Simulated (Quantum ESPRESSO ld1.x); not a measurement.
The numbers below are computed, except where a source is named.
The run below uses ld1.x (Quantum ESPRESSO 7.5).

```
 &input
    atom='Fm',
    iswitch=1,
    rel=0,
    dft='PZ',
    config='[Rn] 5f9',
    verbosity='high',
    prefix='ld1',
    max_out_wfc=37,
    file_charge='ld1.rho',
 /
```

Command: `OMP_NUM_THREADS=1 ld1.x < ld1.in > ld1.out`

Output (excerpt):

```
     Program LD1 v.7.5 starts

     --------------------------- All-electron run ----------------------------

     atomic number is100.00
     dft =PZ   lsd =0 sic =0 latt =0  beta=0.20 tr2=1.0E-14
     Exchange-correlation= PZ
                           (   1   1   0   0   0   0   0)
     mesh =2027 r(mesh) =  99.76624 a.u. xmin = -7.00 dx = 0.00800
     1 Ry =  13.60569312 eV

     n l     nl                  e(Ry)          e(Ha)          e(eV)
     1 0     1S 1( 2.00)   -8779.825329143   -4389.912664572-119455.6091018
     2 0     2S 1( 2.00)   -1552.927667681    -776.463833840 -21128.6572887
     2 1     2P 1( 6.00)   -1507.248859369    -753.624429685 -20507.1654406
     3 0     3S 1( 2.00)    -405.668695267    -202.834347633  -5519.4037774
     3 1     3P 1( 6.00)    -382.828733614    -191.414366807  -5208.6502682
     4 0     4S 1( 2.00)    -110.190678568     -55.095339284  -1499.2205576
     4 1     4P 1( 6.00)     -99.323081628     -49.661540814  -1351.3593687
     3 2     3D 1(10.00)    -340.010562563    -170.005281281  -4626.0793728
     5 0     5S 1( 2.00)     -27.848133942     -13.924066971   -378.8931645
     5 1     5P 1( 6.00)     -23.389529463     -11.694764731   -318.2307602
     4 2     4D 1(10.00)     -78.932957420     -39.466478710  -1073.9375959
     6 0     6S 1( 2.00)      -7.165575726      -3.582787863    -97.4926244
     5 2     5D 1(10.00)     -15.438652914      -7.719326457   -210.0535738
     4 3     4F 1(14.00)     -50.407481427     -25.203740713   -685.8287234
     6 1     6P 1( 6.00)      -5.798111663      -2.899055832    -78.8873280
     5 3     5F 1( 9.00)      -5.890842963      -2.945421481    -80.1490016

     final scf error:  1.6E-15 reached in  23 iterations

     Etot =  -62540.412608 Ry,  -31270.206304 Ha, -850905.661732 eV

     Ekin =   62524.871793 Ry,   31262.435897 Ha,  850694.218172 eV
     Encl = -147971.353125 Ry,  -73985.676563 Ha,-2013252.821617 eV
     Eh   =   23877.825400 Ry,   11938.912700 Ha,  324874.364842 eV
     Exc  =    -971.756676 Ry,    -485.878338 Ha,  -13221.423129 eV
```

Run on one thread of a shared host, so times are rough (Intel(R) Xeon(R) Processor @ 2.60GHz): 0.61 s of CPU time, 0.63 s wall, 23 iterations on 2027 mesh points.
